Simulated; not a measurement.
Consider the ligand exchange at the Si–C bond: `CC(F)([SiH3])Br` + `NBO` → `OBN[SiH3]` + `CC(F)Br`.

Isolated molecules relaxed with PBE0-D4/def2-TZVP; ΔE leaves out vibrations. CCSD(T)/CBS adds triple-zeta CCSD(T) − MP2 to the extrapolated MP2 energy (def2 sets, frozen cores). This one scheme is used for every species. Functionals use def2-TZVPP. For Br outer-core shells are correlated without core-valence functions, which leaves a few kJ/mol of doubt a bond. Scalar relativity is left out up to krypton. One conformer a species, not always the lowest.

```
             level  ΔE (kcal/mol)
           ωB97M-V          -15.4
SCS-MP2/def2-TZVPP          -17.0
```

Task: What does CCSD(T)/CBS give? (Estimate.)

Result: The calculation gave: -15.5 kcal/mol. The listed levels differ from it by 0.1, -1.5 kcal/mol.

Largest T1 diagnostic among the species: 0.012.

From PBE to PBE0 (25 % exact exchange), in def2-TZVPP and without D4, ΔE moves by −1.5 kcal/mol. In def2-TZVPP, CCSD(T) changes the Hartree–Fock value by +4.8 kcal/mol (the triples alone add +0.8 kcal/mol) and MP2 changes it by +4.6 kcal/mol.

CCSD(T)/CBS has its own doubt, a few kJ/mol and more with outer-core shells, so smaller differences from it don't rank the levels.

Wall-clock times of runs on species here (7 to 11 atoms): PBE0-D4/def2-TZVPP single point (4 runs), 1.8 to 8 s each; PBE0-D4/def2-TZVP vibrational analysis (3 runs), 62 s to 2.1 min each. They ran on 2 threads of AMD EPYC 7R13 or Intel Xeon 6975P-C (where recorded). Some hosts were shared, so the times are rough. The program was a development build.
